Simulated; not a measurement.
Species: N4+. Configuration: [He] 2s1.

All-electron calculation, scalar-relativistic Kohn-Sham, BLYP, spin-unpolarised, spherical densities, finite nucleus; Fermi nuclear charge, rms radius 2.5582 fm; without spin polarisation the odd electron is poorly described. Program: a radial shooting solver on a logarithmic mesh with Libxc functionals.

Energy parts (hartree):
total: -48.36596
kinetic: 48.34985
electron-nucleus: -103.12625
Hartree: 11.08744
exchange-correlation: -4.67701

Orbitals (lengths in bohr, moments of r in powers of bohr):
orbital,occ.,eigenvalue (hartree),<r^4>,<1/r>,<r>
1s,2,-17.66324,0.01287,6.670,0.2282
2s,1,-3.22011,2.874,1.392,1.054
2p,0,-2.85639,2.429,1.323,0.9605

The highest occupied level is 2s at -87.624 eV. Summed over all electrons, <r^2> = 1.443 bohr^2, which gives a Langevin (diamagnetic) susceptibility term of -1.14 x 10^-6 cm^3/mol. For comparison, the ionisation energy in NIST's Atomic Spectra Database is 97.890 eV (measured). In exact Kohn-Sham theory the highest level is minus the ionisation energy, but local and semilocal functionals leave it too shallow, through self-interaction and a potential that decays too fast; potentials with the right tail come closer.

Time and hardware: the calculation behind this needed 0.08 s of wall time on one thread (processor not recorded).
